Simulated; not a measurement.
Species: SiHI, charge 0, singlet. SiHI (SMILES [SiH]I).
B3LYP-D3(BJ)/def2-TZVP minimum from the program:
```
Si
H 1 1.5224
I 1 2.4896 2 93.26
```
Charge 0, spin multiplicity 1.

Total energies in def2-TZVPP, 12 correlated electrons, 14 frozen orbitals. Radicals and triplets start from unrestricted determinants; spin-orbit coupling is neglected. Cores are frozen in correlated methods (noble-gas shells, and filled d and f shells in the p block). Past Kr the def2 sets carry scalar-relativistic core potentials. Spin-orbit terms, left out, reach several kcal/mol for Br and I, and more for heavier atoms. The restricted determinant of HISi ([SiH]I, singlet) is unstable towards broken spin symmetry. The UCCSD(T) row starts from the broken-symmetry determinant (⟨S²⟩ = 0.28), the other rows from the restricted one.

```json
[
 {"method": "HF", "program": "unnamed code", "energy (Eh)": "-586.17044", "minus CCSDT(Q) (mEh)": "283.96"},
 {"method": "MP2", "program": "unnamed code", "energy (Eh)": "-586.40793", "minus CCSDT(Q) (mEh)": "46.47"},
 {"method": "CCSD", "program": "unnamed code", "energy (Eh)": "-586.44031", "minus CCSDT(Q) (mEh)": "14.09"},
 {"method": "CCSD(T)", "program": "unnamed code", "energy (Eh)": "-586.45247", "minus CCSDT(Q) (mEh)": "1.93"},
 {"method": "UCCSD(T)", "program": "unnamed code", "energy (Eh)": "-586.45226", "minus CCSDT(Q) (mEh)": "2.14"},
 {"method": "CCSDT(Q)", "program": "unnamed code", "energy (Eh)": "-586.45440", "minus CCSDT(Q) (mEh)": "0.00"}
]
```

Rough core times of the program's runs on a shared machine: CCSD(T) 20 s, UCCSD(T) 80 s, CCSDT(Q) 6 min.
